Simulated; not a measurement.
Species: Es64+. Configuration: [Ar] 3d10 4s2 4p5. Method: scalar-relativistic Kohn-Sham, PBE, spin-polarised, spherical densities, finite nucleus; open shells are filled with parallel spins first (spin-orbit coupling, left out, can overturn this in heavy ions); Fermi nuclear charge, rms radius 5.85 fm (estimated from 0.836 A^(1/3) + 0.57 fm); computed with a radial shooting solver on a logarithmic mesh with Libxc functionals.

Radial electron density D(r) = 4 pi r^2 rho(r):

| r (bohr) | D(r) (e/bohr) | spin D(r) |
|---|---|---|
| 0.000647 | 19.14 | -0.0000582 |
| 0.000816 | 25.62 | -0.0000198 |
| 0.001037 | 34.26 | 0.000102 |
| 0.001308 | 44.80 | 0.000395 |
| 0.001663 | 58.20 | 0.00109 |
| 0.002097 | 73.52 | 0.00256 |
| 0.002666 | 91.33 | 0.00579 |
| 0.003362 | 109.3 | 0.0122 |
| 0.004274 | 126.8 | 0.0255 |
| 0.00539 | 139.8 | 0.0506 |
| 0.006853 | 146.5 | 0.0992 |
| 0.008642 | 144.9 | 0.183 |
| 0.01099 | 136.7 | 0.325 |
| 0.01385 | 128.6 | 0.531 |
| 0.01761 | 130.1 | 0.796 |
| 0.02221 | 147.7 | 1.03 |
| 0.02824 | 176.8 | 1.07 |
| 0.03561 | 195.3 | 0.780 |
| 0.04527 | 184.7 | 0.226 |
| 0.05709 | 155.1 | 0.0151 |
| 0.07258 | 144.2 | 0.786 |
| 0.09226 | 166.9 | 1.96 |
| 0.1164 | 172.8 | 1.66 |
| 0.1479 | 123.5 | 0.120 |
| 0.1865 | 68.41 | 0.995 |
| 0.2371 | 48.62 | 4.42 |
| 0.2991 | 35.76 | 4.87 |
| 0.3802 | 13.65 | 2.08 |
| 0.4794 | 2.250 | 0.364 |
| 0.6095 | 0.1170 | 0.0198 |
| 0.7686 | 0.001855 | 0.000325 |

D(r) has 3 maxima, at r = 0.00736, 0.0371, 0.107 bohr, and minima at 0.0154, 0.0686 bohr, inside which lie 1.82, 10.67 electrons.

Run time: the calculation behind this took 0.2 s on one thread (processor not recorded).
